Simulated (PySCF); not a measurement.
**Spin-rotation constants: `InChI=1S/C6H4ClNS/c7-6-3-4-5(9-6)1-2-8-4/h1-3,8H`**

Geometry:
| atom | x (Å) | y (Å) | z (Å) |
| --- | --- | --- | --- |
| Cl1 | 3.949 | 0.580 | 0.011 |
| C2 | 2.245 | 0.448 | 0.000 |
| C3 | 1.533 | -0.711 | 0.052 |
| C4 | 0.150 | -0.433 | 0.022 |
| N5 | -1.022 | -1.122 | 0.045 |
| C6 | -2.053 | -0.227 | -0.012 |
| C7 | -1.564 | 1.053 | -0.073 |
| C8 | -0.163 | 0.926 | -0.051 |
| S9 | 1.267 | 1.900 | -0.086 |
| H10 | 1.978 | -1.686 | 0.108 |
| H11 | -1.119 | -2.122 | 0.095 |
| H12 | -3.071 | -0.562 | -0.006 |
| H13 | -2.135 | 1.956 | -0.125 |

Method used: PySCF 2.14.0, GIAO PBE0/pcSseg-1 magnetisability, rotational g tensor and spin-rotation constants, non-relativistic, gas phase. Geometry: GFN2-xTB.

(1) Give the nuclear spin-rotation constants along the inertial axes (H = +C I·J) beside the isotropic shieldings.

## Answers

(1) Rotational constants 3.5066, 0.7843, 0.6409 GHz. A star marks the isotopologue with that one atom substituted, in its own axes.
```
atom  isotope  Caa (kHz)  Cbb (kHz)  Ccc (kHz)  mean (kHz)  σ (ppm)
 Cl1     35Cl      0.366      0.272      0.169       0.269    743.5
  N5      14N      0.344      0.098      0.033       0.158    116.7
 H10       1H     -0.275      0.062     -0.071      -0.095     24.9
 H11       1H     -0.333      0.059     -0.067      -0.114     24.0
 H12       1H      0.332     -0.078     -0.067       0.062     24.9
 H13       1H     -0.233      0.051     -0.069      -0.084     25.1
  C2     13C*      1.615      0.241      0.149       0.668     42.6
  C3     13C*      1.296      0.276      0.093       0.555     71.9
  C4     13C*      1.492      0.279      0.121       0.630     49.6
  C6     13C*      1.468      0.247      0.107       0.607     63.9
  C7     13C*      1.208      0.286      0.077       0.523     80.2
  C8     13C*      1.454      0.278      0.111       0.614     55.9
  S9     33S*      1.153      0.296      0.188       0.545    334.9
```
For the geometry as given, no vibrational averaging.

The PySCF run behind this (13 atoms in its input) took 31 s of wall time on one thread of Arm Neoverse V2, with a peak memory of 0.99 GiB. The host was shared, so the time is rough.
